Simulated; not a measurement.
The numbers below are computed, except where a source is named.
Neutral neptunium, 93 electrons, occupied as [Rn] 5f4 6d1 7s2.

Code: a radial shooting solver on a logarithmic mesh with Libxc functionals. Model: scalar-relativistic Kohn-Sham, SCAN, spin-polarised, spherical densities, finite nucleus; open shells are filled with parallel spins first (spin-orbit coupling, left out, can overturn this in heavy ions); meta-GGA in the generalised Kohn-Sham scheme; Fermi nuclear charge, rms radius 5.7436 fm.

Energy parts (eV):
| part | energy |
|---|---|
| total | -782401.56 |
| kinetic | 923121.15 |
| electron-nucleus | -1983086.41 |
| Hartree | 290697.23 |
| exchange-correlation | -13133.52 |

Orbitals (lengths in bohr, moments of r in powers of bohr; <r^-3> diverges for s and p1/2; r(90%) holds 90 % of the orbital's charge):
orbital	occ.	eigenvalue (eV)	<r^-3>	<r^4>	r(90%)	<1/r>
1s up	1	-119152.8	-	1.852e-07	0.0249	125.0
1s down	1	-119152.8	-	1.852e-07	0.0249	125.0
2s up	1	-22409.87	-	0.00002518	0.0881	29.50
2s down	1	-22409.84	-	0.00002518	0.0881	29.50
2p up	3	-18555.13	49770	0.00002318	0.0862	24.49
2p down	3	-18555.10	49770	0.00002318	0.0862	24.49
3s up	1	-5695.795	-	0.0008863	0.214	10.87
3s down	1	-5695.445	-	0.0008862	0.214	10.87
3p up	3	-4624.079	12130	0.001067	0.224	9.464
3p down	3	-4623.682	12130	0.001067	0.224	9.464
3d up	5	-3704.476	1332	0.0008275	0.211	8.760
3d down	5	-3704.123	1332	0.0008274	0.211	8.760
4s up	1	-1470.221	-	0.01779	0.449	4.741
4s down	1	-1469.914	-	0.01779	0.449	4.741
4p up	3	-1118.933	3208	0.02479	0.489	4.168
4p down	3	-1118.645	3207	0.02479	0.489	4.167
4d up	5	-768.3023	322.4	0.03119	0.520	3.762
4d down	5	-767.9511	322.4	0.03117	0.520	3.762
4f up	7	-400.0129	72.21	0.03549	0.538	3.417
4f down	7	-399.4723	72.22	0.03540	0.537	3.417
5s up	1	-329.8789	-	0.3190	0.922	2.137
5s down	1	-328.8208	-	0.3186	0.921	2.139
5p up	3	-221.1362	760.3	0.5239	1.04	1.846
5p down	3	-219.6968	763.8	0.5236	1.04	1.850
5d up	5	-106.7397	62.90	1.069	1.25	1.536
5d down	5	-104.6416	63.40	1.077	1.25	1.540
5f up	4	-5.0706	6.207	14.46	2.27	0.9628
6s up	1	-50.7742	-	7.818	2.05	0.9137
6s down	1	-49.4968	-	7.998	2.07	0.9062
6p up	3	-25.0013	118.8	20.01	2.60	0.7197
6p down	3	-23.5023	120.1	19.84	2.58	0.7223
6d up	1	-2.8858	4.141	233.6	4.78	0.4240
7s up	1	-5.0180	-	418.7	5.59	0.3300
7s down	1	-3.8701	-	667.1	6.29	0.2885

The highest occupied level is 6d up at -2.886 eV. The density falls to 0.001 e/bohr^3 at r = 5.33 bohr. Spin moment in Bohr magnetons: 5. For comparison, the ionisation energy in NIST's Atomic Spectra Database is 6.266 eV (measured). In exact Kohn-Sham theory the highest level is minus the ionisation energy, but local and semilocal functionals leave it too shallow, through self-interaction and a potential that decays too fast; potentials with the right tail come closer. The spin density at the nucleus is 68.16 e/bohr^3 (1s 0.29, 2s -1.96, 3s -10.69, 4s 9.47, 5s -19.71, 6s 27.80, 7s 62.97).

Empty levels of this run are not shown, since the potential may be unsettled where no density lies.

Time and hardware: the calculation behind this took 2.5 s on one thread (processor not recorded).
